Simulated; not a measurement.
Reactions of C$_{2}$H$_{7}$BZn (`[BH2][Zn][CH2]C`).

Program: an electronic-structure code. Geometries: PBE0-D4/def2-TZVP. ΔE: electronic, gas phase. CCSD(T)/CBS adds triple-zeta CCSD(T) − MP2 to the extrapolated MP2 energy (def2 sets, frozen cores). For Br, Ga outer-core shells are correlated without core-valence functions, which leaves a few kJ/mol of doubt a bond. Scalar relativity is left out up to krypton. One conformer a species, not always the lowest. Close contacts that the SMILES don't draw, and that count in the energies: Cl···B 2.28 Å in `B[SiH2][SiH2]Cl`.

(1) Order these by ΔE at CCSD(T)/CBS, lowest first. (Estimate.)
A. `[BH2][Zn][CH2]C` + `FCC(F)Br` → `BCC(F)Br` + `C[CH2][Zn][F]`
B. `[BH2][Zn][CH2]C` + `[Cl][GaH2]` → `C[CH2][Zn][Cl]` + `[BH2][GaH2]`
C. `[BH2][Zn][CH2]C` + `CO[SiH](N)[SiH3]` → `BO[SiH](N)[SiH3]` + `C[CH2][Zn][CH3]`
D. `[BH2][Zn][CH2]C` + `[SiH3][SiH2]Cl` → `C[CH2][ZnH]` + `B[SiH2][SiH2]Cl`
E. `[BH2][Zn][CH2]C` + `CC(N)=O` → `BNC(C)=O` + `C[CH2][ZnH]`
F. `[BH2][Zn][CH2]C` + `FC1N[SiH2]1` → `BN1[SiH2]C1F` + `C[CH2][ZnH]`
G. `[BH2][Zn][CH2]C` + `[NH2][GaH][SiH3]` → `C[CH2][Zn][NH2]` + `[BH2][GaH][SiH3]`
H. `[BH2][Zn][CH2]C` + `FC[SiH2]F` → `C[CH2][Zn][F]` + `B[SiH2]CF`

Largest T1 diagnostic: 0.015, for `C[CH2][Zn][F]`.

Answers

(1) C (-252.1 kJ/mol), A (-224.3 kJ/mol), F (-157.3 kJ/mol), E (-143.2 kJ/mol), B (-37.0 kJ/mol), D (-2.1 kJ/mol), G (+19.4 kJ/mol), H (+33.6 kJ/mol).

Wall times of runs on species here (4 to 14 atoms): PBE0-D4/def2-TZVP relaxation (22 runs), 2.7 to 78 s each on 2 to 4 threads, plus one NVIDIA H100 GPU for 2 of the runs; PBE0-D4/def2-TZVP vibrational analysis (15 runs), 6 s to 3.5 min each on 2 to 4 threads, plus one NVIDIA H100 GPU for one of the runs. They ran on various AMD EPYC and Arm Neoverse processors (where recorded). Some hosts and some GPUs were shared with other jobs. The program was a development build.
